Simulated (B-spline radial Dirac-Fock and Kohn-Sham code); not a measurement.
The computed values come from a B-spline atomic structure program: multi-electron Dirac-Fock with separately optimised hole states, Breit and Lamb-shift corrections added in first order. Free neutral atoms.

Q: Order these X-ray lines by photon energy, lowest first.
A. Am Lη
B. Tl Lβ4
C. Th Lγ3
D. Lr Lβ15
E. Lr Lβ7
F. Bk Lα1

A: B (11932.5 eV), F (15305.0 eV), A (16810.4 eV), C (19504.0 eV), D (21162.8 eV), E (21838.0 eV).
